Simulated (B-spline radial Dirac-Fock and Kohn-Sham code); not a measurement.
**Magnetic form factor of the 3d shell of Db⁸⁶⁺**

System: the Db⁸⁶⁺ ion, configuration [Ar] 3d1 (predicted ground configuration).

Level of theory: configuration-average Dirac-Fock orbitals; a radial finite-basis atomic code. ⟨j_K⟩ is the integral of the 3d radial density with the spherical Bessel function j_K(4πsr), s = sin θ/λ.

| s (Å⁻¹) | ⟨j0⟩ | ⟨j2⟩ | ⟨j4⟩ |
| --- | --- | --- | --- |
| 0 | 1.0000 | 0.0000 | 0.0000 |
| 0.05 | 0.9998 | 0.0001 | 0.0000 |
| 0.1 | 0.9990 | 0.0004 | 0.0000 |
| 0.15 | 0.9978 | 0.0009 | 0.0000 |
| 0.2 | 0.9960 | 0.0016 | 0.0000 |
| 0.25 | 0.9938 | 0.0025 | 0.0000 |
| 0.3 | 0.9911 | 0.0036 | 0.0000 |
| 0.35 | 0.9879 | 0.0048 | 0.0000 |
| 0.4 | 0.9842 | 0.0063 | 0.0000 |
| 0.45 | 0.9800 | 0.0079 | 0.0000 |
| 0.5 | 0.9754 | 0.0098 | 0.0000 |
| 0.6 | 0.9648 | 0.0140 | 0.0001 |
| 0.7 | 0.9524 | 0.0188 | 0.0001 |
| 0.8 | 0.9383 | 0.0244 | 0.0002 |
| 0.9 | 0.9225 | 0.0305 | 0.0004 |
| 1 | 0.9052 | 0.0371 | 0.0006 |
| 1.1 | 0.8865 | 0.0442 | 0.0008 |
| 1.2 | 0.8664 | 0.0518 | 0.0012 |
| 1.4 | 0.8226 | 0.0680 | 0.0021 |
| 1.6 | 0.7748 | 0.0852 | 0.0035 |

Radial moments of the shell: ⟨r²⟩ = 0.01351, ⟨r⁴⟩ = 0.0003038, ⟨r⁶⟩ = 1.024e-05 in powers of bohr.

Values without a named source are computed, but for edge energies of neutral atoms, which are taken from tables.
